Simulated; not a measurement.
Reactions of BH₅N₂S, SMILES `NB(N)S`.

Calculated with an electronic-structure code (gas phase, PBE0-D4/def2-TZVP geometries, no zero-point term in ΔE). CBS: MP2 limit from def2 TZ/QZ plus the TZ coupled-cluster correction, frozen cores. This one scheme is used for every species. Double bonds are as drawn, so ΔE can hold a change between cis and trans. DFT in def2-TZVPP. Elements past krypton have def2 core potentials. For Br, Ga, Sn outer-core shells are correlated without core-valence functions, which leaves a few kJ/mol of doubt a bond. Scalar relativity is left out up to krypton. One conformer a species, not always the lowest.

| reaction | CCSD(T)/CBS(def2) (kJ/mol) |
| --- | --- |
| `NB(N)S` + `[SiH3][O][Al]([SH])[Cl]` → `NB(S)Cl` + `[NH2][Al]([SH])[O][SiH3]` | 69 |
| `NB(N)S` + `O/C=N/[SiH3]` → `NBS` + `N/C(O)=N\[SiH3]` | 76 |
| `NB(N)S` + `FB(S)O[SiH3]` → `NB(S)O[SiH3]` + `NB(F)S` | -10 |
| `NB(N)S` + `CCC(C)CC` → `CB(N)N` + `CCC(C)CS` | ? |
| `NB(N)S` + `O[SiH](F)[SiH2]Br` → `NB(S)Br` + `N[SiH2][SiH](O)F` | ? |
| `NB(N)S` + `[NH2][Al]([F])[O][SiH3]` → `NB(S)O[SiH3]` + `[NH2][Al]([NH2])[F]` | 39 |
| `NB(N)S` + `CO[Si](F)(Cl)Cl` → `NB(S)Cl` + `CO[Si](N)(F)Cl` | 21 |
| `NB(N)S` + `C[O][Ga]([F])[SH]` → `COB(N)N` + `[F][Ga]([SH])[SH]` | ? |
| `NB(N)S` + `CCC(=O)CC` → `CCB(N)N` + `CCC(=O)S` | 51 |
| `NB(N)S` + `[SiH3][SiH2][SnH3]` → `NB(S)[SiH2][SiH3]` + `[NH2][SnH3]` | 130 |

**Question.** Fill in the missing values. (An estimate is asked.)

**Answer.** Computed: `NB(N)S` + `CCC(C)CC` → `CB(N)N` + `CCC(C)CS`: +52.4 kJ/mol; `NB(N)S` + `O[SiH](F)[SiH2]Br` → `NB(S)Br` + `N[SiH2][SiH](O)F`: +57.8 kJ/mol; `NB(N)S` + `C[O][Ga]([F])[SH]` → `COB(N)N` + `[F][Ga]([SH])[SH]`: -88.8 kJ/mol.

Largest T1 diagnostic: 0.014, for `CCC(=O)S`.

Wall-clock times of runs on species here (6 to 20 atoms): PBE0-D4/def2-TZVPP single point (29 runs), 1.4 to 4.8 s each on 2 to 4 threads, plus one NVIDIA H100 GPU for 3 of the runs; PBE0-D4/def2-TZVP vibrational analysis (21 runs), 50 s to 3 min each on 2 to 4 threads, plus one NVIDIA H100 GPU for 3 of the runs. They ran on various AMD EPYC and Arm Neoverse processors (where recorded). Some hosts and some GPUs were shared, so the times are rough. The program was a development build.
